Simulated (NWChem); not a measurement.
System meant: C4H10N, doublet; SMILES CC[N]CC

The following NWChem deck was run.

```
start job
memory heap 200 mb stack 900 mb global 1100 mb
geometry units angstroms noautoz
  C     -2.445921     0.008931    -0.389716
  C     -1.194851     0.007307     0.468663
  N      0.000000     0.000000    -0.312686
  C      1.194851    -0.007307     0.468663
  C      2.445921    -0.008931    -0.389716
  H     -2.464660     0.894065    -1.042801
  H     -2.472321    -0.881613    -1.035146
  H     -3.355307     0.015480     0.230088
  H     -1.191579     0.888239     1.148711
  H     -1.198733    -0.867754     1.156244
  H      1.191579    -0.888239     1.148711
  H      1.198733     0.867754     1.156244
  H      2.472321     0.881613    -1.035146
  H      2.464660    -0.894065    -1.042801
  H      3.355307    -0.015480     0.230088
end
basis spherical
  * library def2-svp
end
dft
  odft
  mult 2
  xc pbe0
  iterations 4
  mulliken
end
task dft energy
```

End of the output:

```
     --------------------------
     Expectation value of S2:
     --------------------------
      <S2> =      0.7540 (Exact =     0.7500)

 center of mass
 --------------
 x =  -0.00000000 y =  -0.00000000 z =  -0.02588011

 moments of inertia (a.u.)
 ------------------
          94.099273680281          -0.000000000000           0.000000000000
          -0.000000000000         896.081864732634          -0.000000000000
           0.000000000000          -0.000000000000         846.876622742073

     Multipole analysis of the density
     ---------------------------------

     L   x y z        total         alpha         beta         nuclear
     -   - - -        -----         -----         ----         -------
     0   0 0 0     -0.000000    -21.000000    -20.000000     41.000000

     1   1 0 0     -0.000000     -0.000000     -0.000000      0.000000
     1   0 1 0     -0.000000     -0.000000     -0.000000     -0.000000
     1   0 0 1      0.601122      0.330504      0.270618      0.000000

     2   2 0 0    -23.629965   -265.169420   -263.867248    505.406702
     2   1 1 0     -0.005633     -0.001665     -0.008400      0.004433
     2   1 0 1      0.000000     -0.000000      0.000000     -0.000000
     2   0 2 0    -24.275986    -24.303486    -22.244937     22.272436
     2   0 1 1     -0.000000      0.000000     -0.000000     -0.000000
     2   0 0 2    -25.451815    -40.261936    -38.315732     53.125853

 ------------------------------------------------------------------------
 dft energy failed                                                                                  0
 ------------------------------------------------------------------------
 ------------------------------------------------------------------------
  current input line :
    30: task dft energy
 ------------------------------------------------------------------------
 ------------------------------------------------------------------------
 This type of error is most commonly associated with calculations not reaching convergence criteria
 ------------------------------------------------------------------------
 For more information see the NWChem manual at https://nwchemgit.github.io

0:dft energy failed:Received an Error in Communication
```

**Question.** Can this run be used? If not, why, and what is the fix?

**Answer.** Convergence was not reached. Cause: the SCF was allowed too few iterations. This input runs:
```
start job
memory heap 200 mb stack 900 mb global 1100 mb
geometry units angstroms noautoz
  C     -2.445921     0.008931    -0.389716
  C     -1.194851     0.007307     0.468663
  N      0.000000     0.000000    -0.312686
  C      1.194851    -0.007307     0.468663
  C      2.445921    -0.008931    -0.389716
  H     -2.464660     0.894065    -1.042801
  H     -2.472321    -0.881613    -1.035146
  H     -3.355307     0.015480     0.230088
  H     -1.191579     0.888239     1.148711
  H     -1.198733    -0.867754     1.156244
  H      1.191579    -0.888239     1.148711
  H      1.198733     0.867754     1.156244
  H      2.472321     0.881613    -1.035146
  H      2.464660    -0.894065    -1.042801
  H      3.355307    -0.015480     0.230088
end
basis spherical
  * library def2-svp
end
dft
  odft
  mult 2
  xc pbe0
  iterations 150
  mulliken
end
task dft energy
```
It converges to -212.72337 Ha (PBE0/def2-SVP, spin-unrestricted).
